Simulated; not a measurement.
Reaction (cleavage of the Si–Al bond): `C[NH][AlH][SiH3]` + `[OH][Ge][F]` → `[F][Ge][O][SiH3]` + `C[NH][AlH2]`

Isolated molecules relaxed with PBE0-D4/def2-TZVP; ΔE leaves out vibrations. CCSD(T)/CBS is the MP2 limit (def2-TZVPP, def2-QZVPP) plus CCSD(T) − MP2 in def2-TZVPP, frozen cores. Functionals use def2-TZVPP. HSE06 is defined as in plane-wave codes. For Ge outer-core shells are correlated without core-valence functions, which leaves a few kJ/mol of doubt a bond. Scalar relativity is left out up to krypton. One conformer a species, not always the lowest.

`C[NH][AlH][SiH3]`:

Z-matrix (Å, degrees):
```
C
N 1 1.447
H 1 1.096 2 112.3
H 1 1.096 2 112.3 3 121.5
H 1 1.092 2 109.9 3 -119.3
Al 2 1.770 1 129.7 3 119.3
H 2 1.010 1 111.7 3 -60.7
Si 6 2.452 2 118.9 1 -0.0
H 6 1.588 2 116.2 1 180.0
H 8 1.492 6 113.2 2 -0.3
H 8 1.492 6 111.3 2 120.3
H 8 1.492 6 111.3 2 -120.9
```

`[OH][Ge][F]`:

Z-matrix (Å, degrees):
```
O
Ge 1 1.771
H 1 0.964 2 113.8
F 2 1.767 1 97.0 3 0.0
```

`[F][Ge][O][SiH3]`:

```xyz
7

F     1.685   -1.571   -0.767
Ge    0.088   -2.269   -0.497
O    -0.730   -0.792    0.025
Si   -0.337    0.798    0.254
H    -1.559    1.500    0.717
H     0.725    0.928    1.285
H     0.129    1.407   -1.017
```

`C[NH][AlH2]`:

Z-matrix (Å, degrees):
```
C
N 1 1.447
H 1 1.097 2 112.3
H 1 1.097 2 112.4 3 121.5
H 1 1.093 2 109.8 3 -119.2
Al 2 1.767 1 128.6 3 119.4
H 2 1.010 1 111.9 3 -60.6
H 6 1.584 2 117.5 1 179.9
H 6 1.584 2 117.5 1 0.1
```

CCSD(T)/CBS gives -87.7 kJ/mol.

Another level gave -86.2 kJ/mol. Which?
A. CAM-B3LYP/def2-TZVPP
B. r2SCAN/def2-TZVPP
C. HSE06-D4/def2-TZVPP
D. ωB97X-V/def2-TZVPP

D. ωB97X-V -86.2, r2SCAN -80.1, CAM-B3LYP -94.6, HSE06-D4 -68.3 kJ/mol.

Largest T1 diagnostic among the species: 0.015.

From PBE to PBE0 (25 % exact exchange), in def2-TZVPP and without D4, ΔE moves by −8.7 kJ/mol. At CCSD(T), def2-SVP lies +3.2 kJ/mol from the extrapolated value and def2-TZVPP +0.7 kJ/mol. Leaving LDA and LC-ωPBE aside and taking each functional with its dispersion term where it has one, the values, not all of them listed here, spread over 40.1 kJ/mol, from BHLYP-D4 to PBE-D4.

CCSD(T)/CBS has its own doubt, a few kJ/mol and more with outer-core shells, so smaller differences from it don't rank the levels.

Wall times of runs on species here (4 to 12 atoms): PBE-D4/def2-TZVPP single point (4 runs), 0.65 to 2.5 s each on 2 to 4 threads; LC-wPBE/def2-TZVPP single point (2 runs), 1.9 to 2.3 s each on 4 threads; PBE0-D4/def2-TZVPP single point (4 runs), 0.65 to 3.6 s each on 2 to 4 threads; wB97X-V/def2-TZVPP single point (4 runs), 1.8 to 6.5 s each on 2 to 4 threads; PBE0-D4/def2-TZVP relaxation (4 runs), 7 to 68 s each on 2 to 4 threads; PBE0-D4/def2-TZVP vibrational analysis (4 runs), 16 s to 2.3 min each on 2 to 4 threads. They ran on Arm Neoverse V1 or Intel Xeon Platinum 8375C (where recorded). Some hosts were shared, and the program was a development build.
